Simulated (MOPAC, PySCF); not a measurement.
C2H8BN, SMILES `BN(C)C` (H–B–N–C torsion 0°), neutral singlet in the gas phase. 

Cartesian coordinates (Å):
```xyz
12

B      1.0982     1.0375     0.4675
N      0.1320     0.1247     0.0562
C      0.4401    -1.2324    -0.3321
C     -1.2749     0.4437    -0.0233
H      2.2565     0.6896     0.5059
H      0.7557     2.1563     0.7763
H      1.5192    -1.4113    -0.2505
H      0.1287    -1.4292    -1.3737
H     -0.0867    -1.9601     0.3110
H     -1.8708    -0.2169     0.6318
H     -1.4428     1.4833     0.2834
H     -1.6551     0.3148    -1.0526
```
Charge 0, spin multiplicity 1.

All levels are single points at this geometry (PBE0-D4/def2-SVP); Pople sets use spherical d functions. Orbital energies aren't observables, and empty levels follow the basis.

| level | HOMO (eV) | LUMO (eV) | gap (eV) | dipole (D) | vertical IE, Delta-SCF (eV) |
|---|---|---|---|---|---|
| B3LYP-D3(BJ)/def2-TZVP in PySCF | -7.22 | -0.11 | 7.11 | 1.97 | 9.55 |
| PBE0-D4/def2-TZVP in PySCF | -7.43 | 0.13 | 7.56 | 1.98 | 9.52 |
| B3LYP/3-21G in PySCF | -6.96 | 0.64 | 7.61 | 2.32 | – |
| HF/3-21G in PySCF | -10.26 | 4.53 | 14.79 | 1.96 | – |
| HF/STO-3G in PySCF | -8.77 | 9.01 | 17.78 | 1.65 | – |
| PM3 in MOPAC | -10.30 | 1.71 | 12.02 | 3.00 | – |
